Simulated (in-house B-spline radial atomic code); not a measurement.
Pa⁴⁵⁺: [Kr] 4d10

All numbers are computed (Dirac-Kohn-Sham OLYP, spherical fractional occupations; Fermi nucleus of rms radius 5.69952 fm) with a B-spline radial code for spherical atoms, not measured.

Effective charges: Z_r = [3n² - l(l+1)]/(2<r>) from the radius, Z_e = n√(-2ε) from the energy, and Slater's rules. Values are occupation-weighted means over j. An effective charge above Z reflects the relativistic contraction of the inner shells.

| shell | electrons | ε (eV) | <r> (bohr) | Z_r | Z_e | Slater |
| --- | --- | --- | --- | --- | --- | --- |
| 1s | 2 | -114660 | 0.01388 | 108.04 | 91.80 | 90.70 |
| 2s | 2 | -23000 | 0.05751 | 104.33 | 82.23 | 86.85 |
| 2p | 6 | -19847 | 0.05334 | 93.75 | 76.39 | 86.85 |
| 3s | 2 | -7291.2 | 0.1487 | 90.77 | 69.45 | 79.75 |
| 3p | 6 | -6393.4 | 0.1514 | 82.57 | 65.03 | 79.75 |
| 3d | 10 | -5476.7 | 0.1388 | 75.67 | 60.19 | 69.85 |
| 4s | 2 | -3152.2 | 0.3064 | 78.34 | 60.88 | 63.25 |
| 4p | 6 | -2828.3 | 0.3208 | 71.71 | 57.67 | 63.25 |
| 4d | 10 | -2474.5 | 0.3232 | 64.97 | 53.94 | 51.85 |

The least bound orbital is 4d5/2 at -2453 eV, while the most diffuse is 4p3/2 (<r> = 0.33 bohr against 0.3263 bohr): energy order and size order differ.

Spin-orbit splittings of the orbital energies (j = l + 1/2 above j = l - 1/2 when positive): 2p 3623 eV, 3p 845.8 eV, 3d 173 eV, 4p 261.2 eV, 4d 52.54 eV.

For the 1s electron the small component carries 12.4 % of the norm, the zero-frequency Breit interaction raises the level by 491.7 eV, self-energy by 335.1 eV, and vacuum polarisation lowers it by 82.27 eV.

The density falls to 0.001 bohr⁻³ at 0.9243 bohr; Σ<r²> = 2.5754 bohr² gives, by the non-relativistic formula and without the paramagnetism of open shells, a Langevin diamagnetic susceptibility of -2.04×10⁻⁶ cm³/mol.

Run time: the run behind this needed 1.1 s of wall time on one thread (processor not recorded).
